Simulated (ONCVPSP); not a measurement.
Building the ONCV potential for Al (Z = 13) (Wu-Cohen, scalar-relativistic).

```json
{
  "Element": "Al",
  "Generator": "ONCVPSP 4.0.1",
  "Type": "optimised norm-conserving Vanderbilt (ONCV)",
  "Functional": "Wu-Cohen",
  "Relativity": "scalar-relativistic",
  "Frozen core": "[Ne]",
  "Valence charge": "3",
  "Reference configuration": "3s2 (charge +1)",
  "Partial waves": "3s: rc 1.45 bohr, ncon 4, nbas 8, qcut 4.7 1/bohr, 2 projectors, debl 3.8 Ha; p scattering state at 0.04 Ha: rc 1.35 bohr, ncon 4, nbas 8, qcut 5 1/bohr, 2 projectors, debl 1.6 Ha; d scattering state at 0.31 Ha: rc 1.55 bohr, ncon 4, nbas 7, qcut 6.3 1/bohr, 2 projectors, debl 3.1 Ha",
  "Local potential": "polynomial inside 1.00 bohr (lpopt 5, dvloc0 4 Ha)",
  "Core correction": "Teter function, parameters optimised by the program"
}
```

All-electron outer shells of the reference configuration (Wu-Cohen, scalar-relativistic, ld1.x):

```tsv
shell	level (eV)	outermost node (bohr)	outermost maximum (bohr)
2p	-78.03	–	0.43
3s	-14.80	0.80	2.01
```

(1) Does this generation succeed?

Results:

(1) No. ONCVPSP 4.0.1 stopped with "optimize: ERROR ps0norm > uunorm, code will stop": the continuity conditions at rc already need more norm inside rc than the all-electron wave has, so norm conservation cannot be met. It happened in the s channel.

Timing: the ONCVPSP run behind this lasted 0.26 s of wall time on one thread (processor not recorded).
